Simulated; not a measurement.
The numbers below are computed, except where a source is named.
All-electron atom: Rf IV in [Rn] 5f14 7s0.75 7p0.25 (fractional occupations, a model configuration).

Level of theory: Dirac Kohn-Sham, RPBE, spin-unpolarised, spherical densities, point nucleus; open shells fill j = l - 1/2 first (a radial shooting solver on a logarithmic mesh with Libxc functionals).

Energy parts (hartree):
part                        energy
total                  -38778.3659
kinetic                 52045.2033
electron-nucleus      -104265.9563
Hartree                 14049.5347
exchange-correlation     -607.1476

Orbitals (lengths in bohr, moments of r in powers of bohr; r(90%) holds 90 % of the orbital's charge):
| orbital | occ. | eigenvalue (hartree) | r(90%) | <r^4> |
|---|---|---|---|---|
| 1s1/2 | 2 | -5799.726 | 0.0211 | 9.752e-08 |
| 2s1/2 | 2 | -1138.632 | 0.0738 | 0.00001234 |
| 2p1/2 | 2 | -1100.939 | 0.0632 | 6.779e-06 |
| 2p3/2 | 4 | -835.9713 | 0.0792 | 0.00001647 |
| 3s1/2 | 2 | -298.9217 | 0.180 | 0.0004407 |
| 3p1/2 | 2 | -282.0424 | 0.172 | 0.0003658 |
| 3p3/2 | 4 | -219.0433 | 0.202 | 0.0006949 |
| 3d3/2 | 4 | -194.1691 | 0.179 | 0.0004256 |
| 3d5/2 | 6 | -182.5064 | 0.187 | 0.0005053 |
| 4s1/2 | 2 | -82.20588 | 0.374 | 0.008464 |
| 4p1/2 | 2 | -74.38685 | 0.374 | 0.008379 |
| 4p3/2 | 4 | -56.98555 | 0.429 | 0.01469 |
| 4d3/2 | 4 | -45.16901 | 0.429 | 0.01438 |
| 4d5/2 | 6 | -42.16856 | 0.444 | 0.01660 |
| 4f5/2 | 6 | -26.60263 | 0.433 | 0.01470 |
| 4f7/2 | 8 | -25.75014 | 0.440 | 0.01572 |
| 5s1/2 | 2 | -20.25739 | 0.740 | 0.1327 |
| 5p1/2 | 2 | -16.97421 | 0.765 | 0.1512 |
| 5p3/2 | 4 | -12.31707 | 0.884 | 0.2690 |
| 5d3/2 | 4 | -7.64506 | 0.976 | 0.3958 |
| 5d5/2 | 6 | -6.96756 | 1.02 | 0.4661 |
| 6s1/2 | 2 | -3.88204 | 1.61 | 2.986 |
| 6p1/2 | 2 | -2.86223 | 1.79 | 4.518 |
| 6p3/2 | 4 | -2.08884 | 2.16 | 9.462 |
| 5f5/2 | 6 | -1.73821 | 1.44 | 1.983 |
| 5f7/2 | 8 | -1.62796 | 1.49 | 2.271 |
| 7s1/2 | 0.75 | -1.02642 | 3.85 | 95.21 |
| 7p1/2 | 0.25 | -0.79966 | 4.48 | 172.9 |
| 7p3/2 | 0 | -0.68519 | 5.12 | 298.2 |

The highest occupied level is 7p1/2 at -21.760 eV. Summed over all electrons, <r^2> = 51.97 bohr^2, which gives a Langevin (diamagnetic) susceptibility term of -41.2 x 10^-6 cm^3/mol.

Time and hardware: the run behind this took 0.32 s (wall time) on one thread (processor not recorded).
